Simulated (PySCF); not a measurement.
Stepwise substitution at one centre (In OCH3-N(CH3)2). All species are isolated molecules in the gas phase. One relaxed conformer stands for each flexible species; it need not be the lowest. Strings in code marks are SMILES.

The HOMO–LUMO gap from two functionals at the same geometries (PBE0-D4/def2-SVP), both in PySCF: PBE-D3(BJ)/def2-TZVP and B3LYP-D3(BJ)/def2-TZVP. B3LYP has the VWN-RPA correlation part, as in Gaussian. 

```json
[
 {"species": "0 of 3 OCH3 replaced by N(CH3)2 (`C[O][In]([O]C)[O]C`)", "PBE-D3(BJ)/def2-TZVP (eV)": "3.19", "B3LYP-D3(BJ)/def2-TZVP (eV)": "5.09"},
 {"species": "1 of 3 OCH3 replaced by N(CH3)2", "PBE-D3(BJ)/def2-TZVP (eV)": "2.53", "B3LYP-D3(BJ)/def2-TZVP (eV)": "4.22"},
 {"species": "2 of 3 OCH3 replaced by N(CH3)2", "PBE-D3(BJ)/def2-TZVP (eV)": "2.57", "B3LYP-D3(BJ)/def2-TZVP (eV)": "4.25"},
 {"species": "3 of 3 OCH3 replaced by N(CH3)2 (`C[N](C)[In]([N](C)C)[N](C)C`)", "PBE-D3(BJ)/def2-TZVP (eV)": "2.78", "B3LYP-D3(BJ)/def2-TZVP (eV)": "4.47"}
]
```

Over these rows, drawn at random from the members with no instability flagged (it was tested for open shells, ions and some series alone), PBE minus B3LYP-D3(BJ): mean -1.74 eV, from -1.90 eV to -1.68 eV.
